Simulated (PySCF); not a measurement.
Theory: delta-SCF UKS SCAN, pcX-2 on the ionised atom, pcseg-1 elsewhere, spin-free X2C in PySCF 2.14.0. Geometries: PBE0-D3(BJ)/def2-SVP; isolated species, one conformer each. Values against the vacuum level.

Question: Rank by computed C 1s binding energy, lowest first.
A. Carbon in `FC[BH2-][AsH3+]`
B. Carbon in `F[CH2][GeH2][AsH2]`
C. C2 in `[CH3:1][C:2]#[C:3][BH2-:4][AsH3+:5]`

Answer: C (289.29 eV), A (291.78 eV), B (292.55 eV).

The highest is bonded to F, 2 H and Ge, the lowest to C (triple bond) and C; the range is 3.26 eV.

Question: Rank by computed F 1s binding energy, lowest first.
A. Fluorine in `FP(F)F`
B. Fluorine in `F[CH2][GeH2][AsH2]`
C. Fluorine in `FC[BH2-][AsH3+]`

Answer: C (691.63 eV), B (692.42 eV), A (693.87 eV).

From the lowest up, the atoms are bonded to: C (691.63); C (692.42); P (693.87).

Time and hardware: 4 timed runs behind this (inputs of 4 to 13 atoms) took 4.4 to 31 s of wall time each, on one thread of Arm Neoverse V1 or Arm Neoverse V2 (where recorded). Some hosts were shared, so the times are rough.
